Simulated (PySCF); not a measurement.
Si(Br)(OH)2(OMe) (CH₅BrO₃Si), SMILES CO[Si](O)(O)Br. Atoms are numbered in the order given.

```xyz
11

C      2.4538    -0.8746     0.1670
O      1.1952    -1.3736    -0.2588
Si    -0.2665    -0.7460     0.1798
O     -0.4664    -0.9418     1.8112
O     -1.4822    -1.5303    -0.6241
Br    -0.3025     1.4454    -0.3537
H      2.5836    -0.9821     1.2660
H      3.2475    -1.4585    -0.3403
H      2.5806     0.1987    -0.0989
H     -1.2641    -0.5330     2.1895
H     -1.5243    -1.3569    -1.5808
```

Geometry: PBE-D3(BJ)/def2-SVP. The values are those of a single conformer.

All values below come from PBE/def2-TZVP in PySCF.

ESP charges are fitted to the potential on shells at 1.4 to 2.0 van der Waals radii. Atomic charges (e):

| atom | Mulliken | ESP fit | Löwdin | IAO | meta-Löwdin |
|---|---|---|---|---|---|
| C1 | -0.22 | -0.33 | -0.37 | -0.21 | -0.13 |
| O2 | -0.27 | -0.14 | 0.10 | -0.61 | -0.58 |
| Si3 | 0.62 | 0.39 | -0.44 | 1.46 | 1.37 |
| O4 | -0.46 | -0.47 | -0.08 | -0.76 | -0.72 |
| O5 | -0.45 | -0.50 | -0.08 | -0.76 | -0.71 |
| Br6 | -0.24 | -0.16 | 0.15 | -0.30 | -0.30 |
| H7 | 0.13 | 0.16 | 0.11 | 0.14 | 0.11 |
| H8 | 0.13 | 0.14 | 0.11 | 0.16 | 0.13 |
| H9 | 0.12 | 0.12 | 0.11 | 0.14 | 0.11 |
| H10 | 0.32 | 0.40 | 0.19 | 0.38 | 0.36 |
| H11 | 0.32 | 0.39 | 0.19 | 0.38 | 0.36 |

### Question
Give the Mayer and Wiberg (Löwdin basis) orders of the bonds. (The exact figures need the calculation; the answer reports its results.)

### Answer

```tsv
bond	Mayer	Wiberg
C1–O2	0.96	1.50
O2–Si3	1.25	1.57
Si3–O4	1.28	1.69
Si3–O5	1.29	1.69
Si3–Br6	1.06	1.64
C1–H7	0.96	0.94
C1–H8	0.96	0.94
C1–H9	0.96	0.93
O4–H10	0.87	1.00
O5–H11	0.87	1.00
```
